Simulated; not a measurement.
The cerium ion Ce3+, 55 electrons, occupied as [Kr] 4d10 4f1 5s2 5p4 5f2 (not the ground configuration). Method: scalar-relativistic Kohn-Sham, r2SCAN, spin-unpolarised, spherical densities, finite nucleus; meta-GGA in the generalised Kohn-Sham scheme; Fermi nuclear charge, rms radius 4.8771 fm; computed with a radial shooting solver on a logarithmic mesh with Libxc functionals.

Normalised radial functions P(r) = r R(r), r in bohr:

```
   r/bohr * 4s, o 5d, + 6s (the largest magnitude, 1.41, reaches the edge; | marks zero, & curves that meet)
 0.002934                             o+  *
 0.003976                             o+   *
 0.005388                             o+   *
 0.007303                             o+    *
 0.009897                             o+     *
  0.01341                             o+     *
  0.01832                             o+   *
  0.02483                             o+ *
  0.03366                           * &
  0.04562                      *     +|o
  0.06182                  *        + | o
  0.08378                   *       + |  o
   0.1145                           * +   o
   0.1551                             | +  o    *
   0.2102                             |  +o           *
   0.2849                             |&       *
   0.3862                  *      o+  |
   0.5233  *                  o  +    |
   0.7093   *                   o     +
    0.969                *            | o   +
    1.313                         *   |     +    o
     1.78                            &|              o
    2.412                   +         *            o
    3.269                +            *      o
     4.43                     +       * o
    6.053                           + &
    8.203                             &
    11.12                             &
```

4s: eigenvalue -324.48 eV, 3 radial nodes at r = 0.0303, 0.121, 0.328 bohr, <r> = 0.638 bohr, 90 % of the charge inside 0.914 bohr. 5d (empty): eigenvalue -31.325 eV, 2 radial nodes at r = 0.297, 0.907 bohr, <r> = 2.12 bohr, 90 % of the charge inside 3.12 bohr. 6s (empty): eigenvalue -25.087 eV, 5 radial nodes at r = 0.0302, 0.119, 0.313, 0.725, 1.71 bohr, <r> = 3.22 bohr, 90 % of the charge inside 4.51 bohr.

The calculation behind this took 0.13 s of wall time on one thread (processor not recorded).
